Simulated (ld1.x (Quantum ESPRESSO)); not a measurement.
**PBE PAW dataset for caesium (Cs), scalar-relativistic all-electron reference.**

* Element: Cs
* Generator: ld1.x (Quantum ESPRESSO) 7.5
* Type: PAW
* Functional: PBE
* Relativity: scalar-relativistic
* Frozen core: [Kr] 4d10 5s2
* Valence charge: 7
* Reference configuration: 5p6 5d0 6s0.5 6p0.5
* Partial waves: 6s (bound): rcut 2.80, rcutus 3.65 bohr; 6s channel at 4.3 Ry: rcut 2.80, rcutus 3.65 bohr; 5p (bound): rcut 3.20, rcutus 3.70 bohr; 6p (bound): rcut 3.20, rcutus 3.70 bohr; 5d (bound, empty): rcut 3.60, rcutus 4.65 bohr; 5d channel at 1.2 Ry: rcut 3.60, rcutus 4.65 bohr
* Local potential: all-electron potential smoothed inside 3.10 bohr (lloc = -2)
* Core correction: Bessel-smoothed model core inside 2.60 bohr
* Augmentation charge: PSQ, inside the norm-conserving radii

Problem. Does this generation succeed?

Solution. No. ld1.x (Quantum ESPRESSO) 7.5 stopped with "new_paw_hamiltonian: negative rho": the pseudo-density turned negative during the self-consistent test, most likely because a state had been found with a wrong node count and its wave set to zero before. Before that it printed "Warning: n=1, l=0 expected 0 nodes, found 1".

Timing: the calculation behind this lasted 0.81 s of wall time on one thread (processor not recorded).
